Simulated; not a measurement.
Reaction (substitution at a C–Si bond): `FC([SiH3])Cl` + `BO` → `BOC(F)Cl` + SiH₄

Program: an electronic-structure code. Geometries: PBE0-D4/def2-TZVP. ΔE: electronic, gas phase. CBS: MP2 limit from def2 TZ/QZ plus the TZ coupled-cluster correction, frozen cores. This one scheme is used for every species. DFT in def2-TZVPP. Each species was taken in one conformer, which may not be the lowest.

```json
{"level": "CAM-B3LYP-D4", "ΔE (eV)": "0.23"}
{"level": "CAM-B3LYP", "ΔE (eV)": "0.22"}
{"level": "CCSD(T)/def2-SVP", "ΔE (eV)": "0.09"}
{"level": "CCSD(T)/def2-TZVPP", "ΔE (eV)": "0.25"}
```

Problem. What does CCSD(T)/CBS give? (An estimate is asked.)

Solution. The program gave: +0.32 eV. The listed levels differ from it by -0.09, -0.10, -0.23, -0.07 eV.

Largest T1 diagnostic among the species: 0.014.

From BLYP to BHLYP (50 % exact exchange), in def2-TZVPP and without D4, ΔE moves by −0.06 eV. In def2-TZVPP, CCSD(T) changes the Hartree–Fock value by +0.11 eV (the triples alone add +0.00 eV) and MP2 changes it by +0.16 eV.

CCSD(T)/CBS has its own doubt, a few kJ/mol and more with outer-core shells, so smaller differences from it don't rank the levels.

Wall times of runs on species here (5 to 8 atoms): CCSD(T)/def2-SVP single point (4 runs), 0.15 to 6 s each; PBE0-D4/def2-TZVP vibrational analysis (4 runs), 9 s to 2.7 min each. They ran on 2 threads of AMD EPYC 7B13 or Arm Neoverse V1 (where recorded). Some hosts were shared, so the times are rough. The program was a development build.
